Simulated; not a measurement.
Results of a calculation; reference values are marked as such.
Ti+, configuration [Ar] 3d2 4s1.

Code: a radial shooting solver on a logarithmic mesh with Libxc functionals. Model: scalar-relativistic Kohn-Sham, SOGGA, spin-unpolarised, spherical densities, finite nucleus; Fermi nuclear charge, rms radius 3.5921 fm.

Energy parts (eV):
part                      energy
total                 -23188.920
kinetic                23384.096
electron-nucleus      -55017.707
Hartree                 9550.011
exchange-correlation   -1105.319

Orbitals (lengths in bohr, moments of r in powers of bohr; r(max) is where P^2 peaks):
| orbital | occ. | eigenvalue (eV) | <r> | r(max) | <1/r> |
|---|---|---|---|---|---|
| 1s | 2 | -4869.991 | 0.06965 | 0.04559 | 21.78 |
| 2s | 2 | -543.3005 | 0.3252 | 0.2691 | 4.543 |
| 2p | 6 | -450.9933 | 0.2901 | 0.2196 | 4.448 |
| 3s | 2 | -69.6601 | 1.008 | 0.8702 | 1.395 |
| 3p | 6 | -45.9808 | 1.086 | 0.9026 | 1.263 |
| 3d | 2 | -11.2647 | 1.518 | 0.9796 | 0.8935 |
| 4s | 1 | -10.2177 | 3.191 | 2.757 | 0.4078 |

The highest occupied level is 4s at -10.218 eV. For comparison, the ionisation energy in NIST's Atomic Spectra Database is 13.576 eV (measured). In exact Kohn-Sham theory the highest level is minus the ionisation energy, but local and semilocal functionals leave it too shallow, through self-interaction and a potential that decays too fast; potentials with the right tail come closer. The electron density at the nucleus is 8521 e/bohr^3 (large components only). The density falls to 0.001 e/bohr^3 at r = 4.19 bohr. Summed over all electrons, <r^2> = 29.21 bohr^2, which gives a Langevin (diamagnetic) susceptibility term of -23.1 x 10^-6 cm^3/mol.

Beside tabulated values, note that spin-unpolarised runs miss the spin-polarisation part of the exchange energy of open shells.

Timing: the run behind this took 0.06 s on one thread (processor not recorded).
